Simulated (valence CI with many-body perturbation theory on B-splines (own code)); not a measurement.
Results of a calculation; reference values are marked as such.
## Fr LXXIV: what the settings do

Level of theory: relativistic CI+MBPT: four valence electrons over a frozen Dirac-Fock core [Ne], a basis of 6 s, 6 p, 5 d, 3 f, 1 g functions for each j, with the one-electron correlation potential Σ1, the two-electron term Σ2, the three-electron term Σ3, Breit, model QED; selected CI, second order for the rest, scaled by the run's own slope (own B-spline code, finite nucleus).

No measured spectrum was set against this ion. As an estimate, large intervals hold to a few tenths of a per cent, small ones and those within an open d or f shell to about a per cent.

The reference run has the lowest level (3s^2 3p1/2^2) J=0 and an ionisation energy of 9895.68 eV. Its largest variational space holds 9997 state functions.

Levels are named by their leading jj configuration (3d3/2^4 stands for four electrons in 3d with j = 3/2), which in mixed levels can hold well under half, so a name can repeat and another be missing.

Reference levels: (3s^2 3p1/2 3p3/2) J=1 6254230, (3s^2 3p1/2 3p3/2) J=2 6342690, (3s 3p1/2^2 3p3/2) J=2 8044010, (3s 3p1/2^2 3p3/2) J=1 8292950, (3s^2 3p1/2 3d3/2) J=2 8433730, (3s^2 3p1/2 3d3/2) J=1 8907380, (3s^2 3p1/2 3d5/2) J=2 10019500, (3s^2 3p1/2 3d5/2) J=3 10039000, (3s 3p1/2^2 3d3/2) J=1 10268600, (3s 3p1/2^2 3d3/2) J=2 10344700, (3s 3p1/2^2 3d5/2) J=3 11808100, (3s 3p1/2^2 3d5/2) J=2 11948600 cm⁻¹.

Q: Rank these changes by the mean size of the shift of these levels, smallest first.
A. scale of Σ1 1 → 0
B. highest l in the core sums 6 → 7
C. scale of Σ2 1 → -1

A: B (24 cm⁻¹), A (1300 cm⁻¹), C (4800 cm⁻¹).

Run times: 4 timed runs behind this took 12 to 13 s of wall time each, on one thread of Arm Neoverse V1. The hosts were shared with other jobs.
